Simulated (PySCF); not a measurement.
Predicted microwave data (B3LYP/def2-SVPD in PySCF (dipole) on a GFN2-xTB geometry, gas phase) for one isomer of C6H9NO:

* Rotational constants: A = 6619, B = 921.1, C = 822.6 MHz
* Dipole components: |μa| = 1.00 D, |μb| = 4.33 D, |μc| = 0.12 D
* Inertial defect: -10.65 u·Å²
* κ: -0.97

Task: Which structure is it? (One computed conformer of each.)
A. `[CH3:1]/[N:2]=[CH:3]\[CH:4]=[CH:5]/[C:6]([CH3:7])=[O:8]` with N2–C3–C4–C5 178°, C4–C5–C6–C7 165°
B. `[CH2:1]=[N:2]/[CH:3]=[CH:4]\[CH2:5][C:6]([CH3:7])=[O:8]` with C1–N2–C3–C4 -179°, C3–C4–C5–C6 98°, C4–C5–C6–C7 -88°
C. `[H]/[N:1]=[CH:2]\[C@H:3]1[CH2:4][CH:5]=[CH:6][O:7][CH2:8]1` with N1–C2–C3–C4 125°, C2–C3–C4–C5 77°, C3–C4–C5–C6 16°, C5–C6–O7–C8 11°, C6–O7–C8–C3 -42°
D. `[CH2:1]=[CH:2][CH2:3][C@@H:4]([C:5]#[N:6])[O:7][CH3:8]` with C1–C2–C3–C4 -118°, C2–C3–C4–C5 170°, C3–C4–O7–C8 172°
E. `[O:1]=[CH:2][C@@H:3]1[CH2:4][CH:5]=[N:6][CH2:7][CH2:8]1` with O1–C2–C3–C4 -16°, C2–C3–C4–C5 -82°, C3–C4–C5–N6 -12°, C5–N6–C7–C8 -18°, N6–C7–C8–C3 47°

Result: A. It is C/N=C\C=C/C(C)=O, a near-prolate asymmetric top, point group C1. The candidates at the same level (rigid rotor, commonest isotopes):

| SMILES | A (MHz) | B (MHz) | C (MHz) | μa (D) | μb (D) | μc (D) | Δ (u·Å²) | point group | rotor |
| --- | --- | --- | --- | --- | --- | --- | --- | --- | --- |
| [H]/N=C\[C@H]1CC=COC1 | 3532 | 1717 | 1480 | 1.28 | 1.04 | 2.36 | -96.02 | C1 | asymmetric top |
| C=N/C=C\CC(C)=O | 4250 | 1185 | 1010 | 3.70 | 0.55 | 0.16 | -45.40 | C1 | asymmetric top |
| C=CC[C@@H](C#N)OC | 3078 | 1305 | 976.9 | 2.13 | 2.18 | 1.05 | -34.07 | C1 | asymmetric top |
| C/N=C\C=C/C(C)=O | 6619 | 921.1 | 822.6 | 1.00 | 4.33 | 0.12 | -10.65 | C1 | near-prolate asymmetric top |
| O=C[C@@H]1CC=NCC1 | 3123 | 1928 | 1679 | 0.18 | 2.01 | 2.81 | -122.98 | C1 | asymmetric top |

`O=C[C@@H]1CC=NCC1` has B 109 % too high; `C=CC[C@@H](C#N)OC` has A 54 % too low; `[H]/N=C\[C@H]1CC=COC1` has B 86 % too high; `C=N/C=C\CC(C)=O` has A 36 % too low. No structure here is proved a minimum.

Time and hardware: 5 timed runs behind this (TDDFT B3LYP/def2-SVPD; inputs of 17 atoms) took 41 to 85 s of wall time each (median 69 s), on one thread of Arm Neoverse V1 (where recorded). Some hosts were shared with other jobs.
